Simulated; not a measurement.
Species: Rf XII. Configuration: [Xe] 4f14 5d10 5f10 6s1 6p4 (not the ground configuration). Method: scalar-relativistic Kohn-Sham, PBE, spin-polarised, spherical densities, finite nucleus; open shells are filled with parallel spins first (spin-orbit coupling, left out, can overturn this in heavy ions); Fermi nuclear charge, rms radius 5.95 fm (estimated from 0.836 A^(1/3) + 0.57 fm); computed with a radial shooting solver on a logarithmic mesh with Libxc functionals.

Unscreened Slater integrals over Kohn-Sham orbitals (cm^-1). They are taken over the spin-up orbitals.

| integral | value |
|---|---|
| F0(6p,6p) | 160160 |
| F2(6p,6p) | 88725 |
| F0(6p,5f) | 183500 |
| F2(6p,5f) | 79277 |
| G2(6p,5f) | 40115 |
| G4(6p,5f) | 32305 |
| F0(6p,6s) | 171360 |
| G1(6p,6s) | 106800 |
| F0(6p,5d) | 191280 |
| F2(6p,5d) | 69774 |
| G1(6p,5d) | 19923 |
| G3(6p,5d) | 19832 |
| F0(5f,5f) | 239650 |
| F2(5f,5f) | 123460 |
| F4(5f,5f) | 82562 |
| F6(5f,5f) | 61411 |
| F0(5f,6s) | 205360 |
| G3(5f,6s) | 56210 |
| F0(5f,5d) | 261460 |
| F2(5f,5d) | 132710 |
| F4(5f,5d) | 88559 |
| G1(5f,5d) | 163820 |
| G3(5f,5d) | 102990 |
| G5(5f,5d) | 74236 |
| F0(6s,6s) | 187080 |
| F0(6s,5d) | 216740 |
| G2(6s,5d) | 38980 |
| F0(5d,5d) | 291390 |
| F2(5d,5d) | 154330 |
| F4(5d,5d) | 105780 |

Derived for the open shells (J is the average intra-shell exchange parameter used in DFT+U). 5f: F4/F2 = 0.669, F6/F2 = 0.497, J = (286 F2 + 195 F4 + 250 F6)/6435 = 10370 cm^-1. 6p: J = F2/5 = 17750 cm^-1.

The run behind this took 0.45 s of wall time on one thread (processor not recorded).
